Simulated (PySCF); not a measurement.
**Steps of a relaxation of La(NC)3**

La(NC)3 (singlet). PySCF 2.14.0, RKS PBE0, La lcecp-1-SVP with ECP46, N def2-SVP, C def2-SVP; non-relativistic Hamiltonian with scalar-relativistic core potentials where named; density fitting; no spin-orbit coupling. Origin of the start: template. Columns: position (Å) and force (eV/Å). Energies are counted from the last step; some of the 5 steps are shown. Forces carry noise of the integration grid, about 0.01 to 0.03 eV/Å.

Run from Python with OMP_NUM_THREADS=2. Where DIIS fails, smearing, a level shift and second-order steps follow.
It took 21 s on 2 threads of Arm Neoverse V2 (shared host), from the converged density of the start.

```xyz
7
step 0  E = 0.206 eV
La    0.0000    0.0000    0.0000     0.00    0.00    0.00
N     2.4366    0.0000    0.0000    -1.89    0.00    0.00
C     3.6166    0.0000    0.0000     0.69    0.00    0.00
N    -1.2183    2.1102    0.0000     0.95   -1.64    0.00
C    -1.8083    3.1321    0.0000    -0.35    0.60    0.00
N    -1.2183   -2.1102    0.0000     0.95    1.64    0.00
C    -1.8083   -3.1321    0.0000    -0.35   -0.60    0.00
```

```xyz
7
step 1  E = 0.072 eV
La    0.0000    0.0000    0.0000     0.00    0.00    0.00
N     2.3865    0.0000    0.0000     0.35    0.00    0.00
C     3.5831    0.0000    0.0000    -1.04    0.00    0.00
N    -1.1932    2.0668    0.0000    -0.17    0.31    0.00
C    -1.7915    3.1031    0.0000     0.52   -0.90    0.00
N    -1.1933   -2.0667    0.0000    -0.17   -0.31    0.00
C    -1.7916   -3.1030    0.0000     0.52    0.90    0.00
```

```xyz
7
step 3  E = 0.000 eV
La    0.0000    0.0000    0.0000     0.00    0.00    0.00
N     2.3337    0.0000    0.0000    -0.01    0.00    0.00
C     3.5206    0.0000    0.0000     0.00    0.00    0.00
N    -1.1668    2.0210    0.0000     0.01   -0.01    0.00
C    -1.7603    3.0490    0.0000     0.00    0.00    0.00
N    -1.1668   -2.0210    0.0000     0.01    0.01    0.00
C    -1.7603   -3.0489    0.0000     0.00    0.00    0.00
```

Q: Where does the relaxation end?

A: It converges at step 4 in D3h:
```xyz
7
step 4  E = 0
La    0.0000    0.0000    0.0000
N     2.3331    0.0000    0.0000
C     3.5200    0.0000    0.0000
N    -1.1665    2.0205    0.0000
C    -1.7600    3.0485    0.0000
N    -1.1665   -2.0205    0.0000
C    -1.7600   -3.0484    0.0000
```

Q: How did the contacts change?

A: 
```csv
contact,start (Å),end (Å)
La1–N2 (NC),2.437,2.333
La1–N4 (NC),2.437,2.333
La1–N6 (NC),2.437,2.333
```


A frequency check found unstable modes (1, the lowest at -28 cm⁻¹), so the relaxed geometry is a saddle point, or these are noise.
